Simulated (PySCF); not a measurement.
# Computed data sheet: `F[C@@H]1C=CCC=C1C(F)(F)F`

Species: C7H6F4.
SMILES with atom numbers: `[F:1][C@@H:2]1[CH:3]=[CH:4][CH2:5][CH:6]=[C:7]1[C:8]([F:9])([F:10])[F:11]` (hydrogens: H12 on C2; H13 on C3; H14 on C4; H15, H16 on C5; H17 on C6)

Some functional groups and rings: C=C double bond, CF3 group and C–F bond.

PBE0-D3(BJ)/def2-SVP geometry optimisation, gas phase (PySCF):

```
Point group                  : C1
Rotational constants A, B, C : 1.834, 0.894, 0.694 GHz
```

**wB97X-D/def2-SVPD ground state and vertical TDDFT (core frozen in the response) (PySCF)**

```
Dipole moment                                                     : 4.39 D
HOMO energy                                                       : -9.79 eV
LUMO energy                                                       : 0.98 eV
HOMO–LUMO gap                                                     : 10.77 eV
Lowest singlet excitation                                         : 6.37 eV (195 nm, f = 0.028)
Strongest line among the 10 lowest singlet transitions            : S6 at 7.75 eV (160 nm, f = 0.420)
Lowest triplet excitation (Tamm–Dancoff)                          : 4.41 eV
Static isotropic polarisability                                   : 81.2 au
Electronic spatial extent ⟨r²⟩ about the centre of nuclear charge : 1604 bohr²
```

From HF/pcSseg-2 ground state and GIAO shieldings, non-relativistic (PySCF):

```
13C chemical shifts (computed TMS as zero) by class         : 146.0 (C6), 138.2 (C4), 135.5 (C7), 135.1 (C3), 115.0 (C8), 73.0 (C2), 25.6 (C5) ppm
1H chemical shifts (computed TMS as zero) by class          : 7.08 (H17), 6.27 (H14), 6.23 (H13), 5.25 (H12), 2.68 (H16), 2.57 (H15) ppm
Isotropic shieldings of nuclei other than C and H, by class : 296 (F9/F10/F11), 394 (F1) ppm
```

From B3LYP/pcJ-1 indirect spin-spin coupling, non-relativistic, gas phase; spin–dipole term left out for some pairs (PySCF):

```
Largest of the computed one-bond spin–spin couplings (means over like bonds) : 19F–13C -337.1 (F9–C8 and 2 like it), 19F–13C -224.2 (F1–C2), 13C–1H +172.3 (C3–H13), 13C–1H +169.8 (C6–H17), 13C–1H +169.2 (C4–H14), 13C–1H +159.5 (C2–H12), 13C–1H +133.8 (C5–H15), 13C–1H +133.1 (C5–H16) Hz
```

Monoisotopic mass from the formula: 166.0406 u.

The vertical singlet–triplet gap S1 − T1 is 1.96 eV (TDDFT singlet less Tamm–Dancoff triplet; S1: HOMO→LUMO, weight 0.93; T1: HOMO−1→LUMO, weight 0.75). The rotational constants make it an asymmetric top with κ = (2B − A − C)/(A − C) = -0.65, nearer the prolate limit (−1). The largest Löwdin shares of the HOMO are 0.28 on C3, 0.26 on C4, 0.09 on C5 and 0.07 on C2. A dipole of 4.39 D is allowed in C1, and pure rotational transitions are dipole-allowed. In atomic units the dipole is 1.73 e·bohr (1 au = 2.5417 D). With B = h/(8π²I), that is 505.379 GHz u Å² over I, the principal moments of inertia are 275.6, 565.6 and 728.1 u Å² (most abundant isotopes); the inertial defect Ic − Ia − Ib is -113.1 u Å² (zero for a rigid planar frame, negative otherwise). The principal polarisabilities are 60.9, 81.6 and 100.9 au; their mean is the isotropic value.

Geometry: PBE0-D3(BJ)/def2-SVP; no solvent or vibrations. NMR classes are plain means over equivalent atoms (diastereotopic ones count apart unless rotation or inversion swaps them), as if these changed places fast; in this geometry the members of some classes differ.

For the TDDFT job (wB97X-D/def2-SVPD), hardware: an INTEL XEON PLATINUM 8581C at 2.30 GHz with 2 threads, shared host with 48 logical CPUs at a one-minute load of 7.7. Cost: 40 s wall, 90 s CPU, 1.8 GiB resident at most.

The values belong to the conformer `[F:1][C@@H:2]1[CH:3]=[CH:4][CH2:5][CH:6]=[C:7]1[C:8]([F:9])([F:10])[F:11]`: C6–C7–C8–F9 -111°.

One-bond C–F couplings are unscaled; at this level they come out some 30 % too large in size.

Hardware for the timed runs behind this: 2 threads of Intel Xeon Platinum 8581C. The machines were shared with other jobs.
